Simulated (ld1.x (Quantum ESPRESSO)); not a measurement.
## polonium (Po): ultrasoft pseudisation with PBE, scalar-relativistic reference atom.

```
Element                 : Po
Generator               : ld1.x (Quantum ESPRESSO) 7.5
Type                    : ultrasoft
Functional              : PBE
Relativity              : scalar-relativistic
Frozen core             : [Kr] 4d10 4f14
Valence charge          : 24
Reference configuration : 5s2 5p6 5d10 6s1 6p5
Partial waves           : 5s (bound): rcut 1.15, rcutus 1.40 bohr; 6s (bound): rcut 1.15, rcutus 1.40 bohr; 5p (bound): rcut 1.30, rcutus 1.55 bohr; 6p (bound): rcut 1.30, rcutus 1.55 bohr; 5d (bound): rcut 1.60, rcutus 2.15 bohr; 5d channel at 0.3 Ry: rcut 1.60, rcutus 2.15 bohr
Local potential         : all-electron potential smoothed inside 1.80 bohr (lloc = -2)
Core correction         : none
Augmentation charge     : PSQ, radius 0.85 bohr
```

Poles of the logarithmic derivatives, all-electron (AE) and pseudo (PS). s: poles at -12.7, 0.4 (AE) and -12.7, 0.4 (PS) Ry. p: poles at -7.9, 2.6 (AE) and -7.9, 2.6 (PS) Ry. d: poles at -2.4 (AE) and -2.4 (PS) Ry. Test radius 2.34 bohr.

- Cutoffs needed: 70 Ry and 120 Ry (the cutoffs (Ry, on a coarse ladder) from which the occupation-weighted sum of valence levels, in a spherical-Bessel basis at the reference potential, stays within 10 and 1 mRy of its value at 400 Ry)
- Ghost test: no extra level below or beside the all-electron valence levels (s, p, d, f tested) (spherical-Bessel basis up to 400 Ry, 20 bohr box)
- Configuration tests: test run stopped at test 7 of 7 (negative rho)
- Lowest eigenvalue of the overlap operator: 0.08 (p channel)
- Density cutoff estimated by the generator: 492 Ry

The calculation behind this took 1.9 s of wall time on one thread (processor not recorded).
